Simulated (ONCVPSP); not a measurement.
# How hard is this uranium ONCV potential?

```json
{"Element": "uranium (U)", "Generator": "ONCVPSP 4.0.1", "Type": "optimised norm-conserving Vanderbilt (ONCV)", "Functional": "PBE", "Relativity": "scalar-relativistic", "Frozen core": "[Xe] 4f14 5d10", "Valence charge": "14", "Reference configuration": "5f3 6s2 6p6 6d1 7s1.5 7p0.5", "Partial waves": "6s+7s: rc 2.25 bohr, ncon 4, nbas 8, qcut 5.6 1/bohr, 3 projectors, debl 2.8 Ha; 6p+7p: rc 3.25 bohr, ncon 4, nbas 8, qcut 4.4 1/bohr, 2 projectors; 6d: rc 3.70 bohr, ncon 4, nbas 9, qcut 3.4 1/bohr, 3 projectors, debl 2.3 Ha; 5f: rc 1.55 bohr, ncon 3, nbas 8, qcut 12.4 1/bohr, 2 projectors, debl 3 Ha", "Local potential": "polynomial inside 1.20 bohr (lpopt 5, dvloc0 0 Ha)", "Core correction": "none"}
```

Task: For each optimised wave give the share of its norm inside rc, the residual kinetic energy above qcut (Ha) and the cutoffs (Ha) for errors of 10, 1, 0.1 and 0.01 mHa per electron.

Result:

```json
{"wave": "6s", "norm inside rc": "0.941", "residual KE": "2.2e-06", "10 mHa": "8.5", "1 mHa": "11.0", "0.1 mHa": "13.0", "0.01 mHa": "14.5"}
{"wave": "7s", "norm inside rc": "0.067", "residual KE": "2.5e-06", "10 mHa": "7.0", "1 mHa": "10.3", "0.1 mHa": "12.7", "0.01 mHa": "14.5"}
{"wave": "s projector 3", "norm inside rc": "0.134", "residual KE": "1.2e-04", "10 mHa": "10.5", "1 mHa": "13.4", "0.1 mHa": "16.5", "0.01 mHa": "30.2"}
{"wave": "6p", "norm inside rc": "0.976", "residual KE": "5.4e-09", "10 mHa": "3.8", "1 mHa": "5.1", "0.1 mHa": "6.3", "0.01 mHa": "7.2"}
{"wave": "7p", "norm inside rc": "0.068", "residual KE": "1.2e-07", "10 mHa": "2.5", "1 mHa": "3.8", "0.1 mHa": "4.9", "0.01 mHa": "5.8"}
{"wave": "6d", "norm inside rc": "0.709", "residual KE": "1.1e-05", "10 mHa": "3.1", "1 mHa": "4.2", "0.1 mHa": "5.1", "0.01 mHa": "6.0"}
{"wave": "d projector 2", "norm inside rc": "0.168", "residual KE": "9.9e-04", "10 mHa": "4.5", "1 mHa": "5.9", "0.1 mHa": "16.3", "0.01 mHa": "27.7"}
{"wave": "d projector 3", "norm inside rc": "0.190", "residual KE": "1.9e-01", "10 mHa": "7.5", "1 mHa": "9.4", "0.1 mHa": "24.0", "0.01 mHa": "33.1"}
{"wave": "5f", "norm inside rc": "0.632", "residual KE": "2.8e-08", "10 mHa": "40.0", "1 mHa": "49.1", "0.1 mHa": "56.8", "0.01 mHa": "62.8"}
{"wave": "f projector 2", "norm inside rc": "0.093", "residual KE": "3.8e-08", "10 mHa": "40.5", "1 mHa": "50.4", "0.1 mHa": "58.7", "0.01 mHa": "65.3"}
```

The occupied waves need 49 Ha and 57 Ha for 1 and 0.1 mHa. Note: ghosts flagged at negative energy: s at -173.9 eV, p at -47.8 eV; GHOST(+) flagged for d at 113.9 eV. A true bound ghost makes a file unfit for plane-wave use.

Cost: the ONCVPSP run behind this took 7.1 s on one thread (processor not recorded).
